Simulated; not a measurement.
The numbers below are computed, except where a source is named.
Correlation energies from several functionals, in hartree. Species: K [Ar] 4s1; K+ [Ar]; Xe3+ [Kr] 4d10 5s2 5p3. Level of theory: non-relativistic Kohn-Sham, r2SCAN, spin-polarised, spherical densities, point nucleus; meta-GGA in the generalised Kohn-Sham scheme (a radial shooting solver on a logarithmic mesh with Libxc functionals). Every spin shell is full or empty, so the densities are truly spherical. Functionals are evaluated on that one density, not self-consistently.

functional,K,K+,Xe3+
PW92,-1.4888,-1.4714,-5.0067
VWN5,-1.4956,-1.4781,-5.0289
PZ,-1.4862,-1.4689,-5.0035
Chachiyo,-1.4627,-1.4454,-4.9418
PBEsol,-0.84970,-0.84089,-3.1533
LYP,-0.78069,-0.77158,-2.6252
PW91,-0.80020,-0.79352,-3.0172
AM05,-1.3538,-1.3386,-4.6732
TPSS,-0.73466,-0.73009,-2.7885
SCAN,-0.72098,-0.70875,-2.7809
B95,-0.85512,-0.85044,-3.4284
Tao-Mo,-0.67620,-0.67130,-2.6961

Time and hardware: 3 timed runs behind this took 0.13 to 0.22 s of wall time each, on one thread (processor not recorded).
